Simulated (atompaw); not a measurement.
# u(r) = r·R(r): atom against pseudo-atom (americium)

Columns: radius, all-electron u(r) and pseudo u(r) of the 6s shell (level -50.82 eV) of americium in the configuration [Xe] 4f14 5d10 5f7 6s2 6p6 6d0 7s2 7p0; PBE, scalar-relativistic, PAW (atompaw) scheme, atompaw 4.2.0.5.

| r (bohr) | all-electron | pseudo |
| --- | --- | --- |
| 0.115 | -0.2625 | 0.2148 |
| 0.231 | 0.3938 | 0.4234 |
| 0.346 | -0.0402 | 0.6148 |
| 0.462 | -0.5262 | 0.7856 |
| 0.577 | -0.5008 | 0.9273 |
| 0.692 | -0.1465 | 1.0376 |
| 0.808 | 0.2850 | 1.1148 |
| 0.923 | 0.6400 | 1.1572 |
| 1.038 | 0.8758 | 1.1666 |
| 1.154 | 0.9986 | 1.1453 |
| 1.269 | 1.0309 | 1.0980 |
| 1.385 | 1.0011 | 1.0288 |
| 1.500 | 0.9331 | 0.9445 |
| 1.615 | 0.8446 | 0.8504 |
| 1.731 | 0.7472 | 0.7513 |
| 1.846 | 0.6508 | 0.6539 |
| 1.962 | 0.5588 | 0.5607 |
| 2.077 | 0.4754 | 0.4763 |
| 2.192 | 0.4012 | 0.4014 |
| 2.308 | 0.3358 | 0.3358 |
| 2.423 | 0.2800 | 0.2800 |
| 2.538 | 0.2324 | 0.2324 |
| 2.654 | 0.1918 | 0.1918 |
| 2.769 | 0.1580 | 0.1580 |
| 2.885 | 0.1297 | 0.1297 |
| 3.000 | 0.1063 | 0.1063 |

Question: How many radial nodes do the two functions have?

Answer: The all-electron 6s function has n − l − 1 = 5 (the table is too coarse to show those close to the nucleus); the pseudo-wave has 0, since the states of the same l below it are removed with the core.

Question: At about which radius was the pseudo-wave matched?

Answer: 2.30 bohr, where the columns begin to agree (steps of 0.12 bohr).

Question: Is the pseudo-wave norm-conserving?

Answer: No, it belongs to a PAW set: the norm inside the radius is not constrained, and the difference is carried by the augmentation charge.

Time and hardware: the atompaw run behind this took 9.9 s (wall time) on one thread (processor not recorded).
